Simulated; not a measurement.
Results of a calculation; reference values are marked as such.
The dubnium ion Db5+, configuration [Rn] 5f14 (the NIST ground configuration). Level of theory: scalar-relativistic Kohn-Sham, r2SCAN, spin-polarised, spherical densities, finite nucleus; meta-GGA in the generalised Kohn-Sham scheme; Fermi nuclear charge, rms radius 5.96 fm (estimated from 0.836 A^(1/3) + 0.57 fm) (a radial shooting solver on a logarithmic mesh with Libxc functionals).

Normalised radial functions P(r) = r R(r), r in bohr:

| r | 5f |
|---|---|
| 0.0008474 | 0.0000 |
| 0.00113 | 0.0000 |
| 0.00152 | 0.0000 |
| 0.002027 | 0.0000 |
| 0.002703 | 0.0000 |
| 0.003605 | 0.0000 |
| 0.004809 | 0.0000 |
| 0.006414 | 0.0001 |
| 0.008554 | 0.0002 |
| 0.01141 | 0.0006 |
| 0.01534 | 0.0016 |
| 0.02046 | 0.0043 |
| 0.02729 | 0.0110 |
| 0.03639 | 0.0271 |
| 0.04854 | 0.0628 |
| 0.06474 | 0.1341 |
| 0.08635 | 0.2574 |
| 0.1152 | 0.4293 |
| 0.1548 | 0.5969 |
| 0.2065 | 0.6212 |
| 0.2755 | 0.3654 |
| 0.3674 | -0.1800 |
| 0.49 | -0.7943 |
| 0.6535 | -1.1437 |
| 0.8717 | -1.0879 |
| 1.163 | -0.7771 |
| 1.563 | -0.4221 |
| 2.085 | -0.1740 |
| 2.781 | -0.0490 |
| 3.709 | -0.0082 |

5f: eigenvalue -77.269 eV, 1 radial node at r = 0.338 bohr, <r> = 0.885 bohr, 90 % of the charge inside 1.37 bohr.

Run time: the run behind this took 0.28 s of wall time on one thread (processor not recorded).
